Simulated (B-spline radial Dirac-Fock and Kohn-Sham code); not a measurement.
**Binding energies of Lr⁴⁺**

System: the Lr⁴⁺ ion, configuration [Rn] 5f13; nuclear rms radius 5.9465 fm (A = 266).

Model: Dirac-Fock energy differences between relaxed states, corrected for Breit and QED terms. Program: an atomic code on a B-spline grid. The model has no electron correlation. Energies are counted from the vacuum level. Subshells whose hole state is unreliable or did not converge are left out.

All terms are in eV, carry their sign (relaxation lowers the binding energy) and add up to the binding energy; ⟨r⟩ is the mean radius of the orbital in the initial state.

```tsv
subshell	−ε (Koopmans)	relaxation	Gaunt	retardation	QED	binding energy	⟨r⟩ (bohr)
1s	154231.2	-117.47	-796.25	77.62	-385.77	153009.3	0.011
2s	30379.2	-70.38	-103.62	8.49	-69.04	30144.6	0.047
2p1/2	29400.4	-77.24	-172.53	14.48	-9.83	29155.3	0.037
2p3/2	22564.3	-68.34	-101.50	25.89	-9.92	22410.5	0.049
3s	8064.4	-40.98	-21.74	1.91	-16.08	7987.5	0.123
3p1/2	7613.3	-42.95	-35.50	2.34	-2.80	7534.4	0.115
3p3/2	5978.9	-38.03	-20.31	5.46	-2.83	5923.2	0.136
3d3/2	5286.4	-42.25	-15.62	1.62	0.98	5231.2	0.117
3d5/2	4982.1	-40.74	-11.08	1.76	0.27	4932.3	0.123
4s	2267.7	-20.44	-5.39	0.48	-4.45	2237.9	0.265
4p1/2	2055.2	-20.78	-8.86	0.54	-0.68	2025.5	0.262
4p3/2	1600.8	-18.16	-4.54	1.38	-0.72	1578.8	0.301
4d3/2	1268.8	-18.71	-2.84	0.24	0.29	1247.8	0.294
4d5/2	1189.2	-17.99	-1.71	0.29	0.11	1169.9	0.305
5s	583.4	-8.76	-1.33	0.11	-1.21	572.2	0.540
5p1/2	492.1	-8.44	-2.12	0.11	-0.15	481.5	0.555
5p3/2	372.5	-6.81	-0.96	0.33	-0.16	364.9	0.634
5d3/2	237.3	-5.97	-0.42	0.03	0.09	231.0	0.689
5d5/2	219.2	-5.52	-0.17	0.04	0.04	213.6	0.717
5f	64.40	-3.38	0.17	-0.03	0.05	61.20	0.956
6s	126.1	-1.56	-0.26	0.02	-0.26	124.0	1.174
6p1/2	94.81	-1.34	-0.37	0.01	-0.03	93.08	1.274
6p3/2	72.77	-0.77	-0.13	0.05	-0.02	71.89	1.507
```

For the deepest level, K (1s), the Breit terms make up -0.470 % of the binding energy, QED -0.252 % and orbital relaxation -0.077 %.

Going to the tabulated ground configuration of the next ion removes an electron from O6,7 (5f), computed at 61.20 eV. NIST lists 56 ± 1.9 eV as the ionisation energy of this species (theoretical), -5.20 eV from the computed value. Where a p, d or f shell is open in either ion the computed value averages over both j values and all terms, while the table refers to the lowest levels; that difference holds spin-orbit splitting (largest in heavy or highly charged ions), term energies where several electrons share open shells, and correlation, and it can reach 10 % or more.
